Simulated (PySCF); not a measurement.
## Which setting was changed?

Settings: PySCF, density fitting, no solvent, no relativity; the PBE0-D3(BJ)/def2-SVP geometry of a molecule is the same in every run. Shieldings use GIAOs. Starting from B3LYP/pcSseg-2, one thing was changed at a time: the functional to LC-wPBE, the functional to BHandHLYP, the functional to HF.

Changes against B3LYP/pcSseg-2 in 5 molecules:

| molecule | changed to | mean 15N shielding (ppm) | mean 1H shielding (ppm) | HOMO energy (eV) | mean 13C shielding (ppm) |
| --- | --- | --- | --- | --- | --- |
| C=C[B@@H-]([NH3+])O | LC-wPBE | +9.9 | -0.15 | -2.92 | +2.8 |
| C=C[B@@H-]([NH3+])O | BHandHLYP | +6.0 | +0.03 | -1.25 | +4.1 |
| C=C[B@@H-]([NH3+])O | HF | +14.0 | +0.24 | -2.71 | +13.3 |
| C=CO[BH2-][NH3+] | LC-wPBE | +10.2 | -0.10 | -2.86 | +2.9 |
| C=CO[BH2-][NH3+] | BHandHLYP | +5.7 | +0.06 | -1.24 | +3.6 |
| C=CO[BH2-][NH3+] | HF | +13.0 | +0.30 | -2.79 | +12.7 |
| [NH3+][B@H-]1CCO1 | LC-wPBE | +10.6 | +0.02 | -2.91 | +12.4 |
| [NH3+][B@H-]1CCO1 | BHandHLYP | +5.9 | +0.13 | -1.62 | +7.6 |
| [NH3+][B@H-]1CCO1 | HF | +14.2 | +0.46 | -3.75 | +18.5 |
| [BH2-]1COC[NH2+]1 | LC-wPBE | +14.5 | +0.01 | -2.96 | +10.8 |
| [BH2-]1COC[NH2+]1 | BHandHLYP | +9.4 | +0.18 | -1.60 | +8.7 |
| [BH2-]1COC[NH2+]1 | HF | +22.5 | +0.56 | -3.75 | +22.1 |
| N#CC([SiH3])=C=S | LC-wPBE | +9.6 | -0.01 | -2.64 | +2.6 |
| N#CC([SiH3])=C=S | BHandHLYP | -0.1 | +0.16 | -1.10 | +1.3 |
| N#CC([SiH3])=C=S | HF | -0.2 | +0.48 | -2.48 | +6.5 |

For `CNB(C)O` the B3LYP/pcSseg-2 run gave mean 15N shielding 176.7 ppm, mean 1H shielding 29.63 ppm, HOMO energy -6.69 eV, mean 13C shielding 163.8 ppm. The changed runs lost their labels:

```json
{"run": "A", "mean 15N shielding (ppm)": "200.9", "mean 1H shielding (ppm)": "30.02", "HOMO energy (eV)": "-10.24", "mean 13C shielding (ppm)": "176.8"}
{"run": "B", "mean 15N shielding (ppm)": "190.4", "mean 1H shielding (ppm)": "29.61", "HOMO energy (eV)": "-9.69", "mean 13C shielding (ppm)": "173.3"}
{"run": "C", "mean 15N shielding (ppm)": "186.2", "mean 1H shielding (ppm)": "29.73", "HOMO energy (eV)": "-8.20", "mean 13C shielding (ppm)": "169.2"}
```

Which run belongs to which change?

A: HF; B: LC-wPBE; C: BHandHLYP.

```csv
run,"change of mean 15N shielding (ppm), here / mean of the others","change of mean 1H shielding (ppm), here / mean of the others","change of HOMO energy (eV), here / mean of the others","change of mean 13C shielding (ppm), here / mean of the others",next best match
A,+24.2 / +12.7,+0.39 / +0.41,-3.55 / -3.10,+13.0 / +14.6,LC-wPBE
B,+13.7 / +11.0,-0.02 / -0.05,-3.00 / -2.86,+9.5 / +6.3,HF
C,+9.5 / +5.4,+0.10 / +0.11,-1.51 / -1.36,+5.4 / +5.1,LC-wPBE
```

Each run is given to the change whose mean effect on the other molecules lies nearest, every quantity measured in units of its scatter between molecules.

Would one quantity have been enough? Give each run to the change with the nearest mean effect on that quantity alone.

mean 1H shielding: 3 of 3 runs rightly; mean 13C shielding: 3 of 3 runs rightly; HOMO energy: 2 of 3 runs rightly; mean 15N shielding: 1 of 3 runs rightly.

Only sets that this rule tells apart clearly are shown.

Wall time of the runs with 9 to 13 atoms in the input: HF/pcSseg-2 NMR shielding (6 runs), 17 to 21 s each; BHandHLYP/pcSseg-2 NMR shielding (6 runs), 32 to 40 s each; B3LYP/pcSseg-2 NMR shielding (6 runs), 31 to 53 s each; LC-wPBE/pcSseg-2 NMR shielding (6 runs), 60 to 68 s each. They ran on one thread of Arm Neoverse V1 or Arm Neoverse V2. This isn't a like-for-like benchmark. The hosts were shared with other jobs.
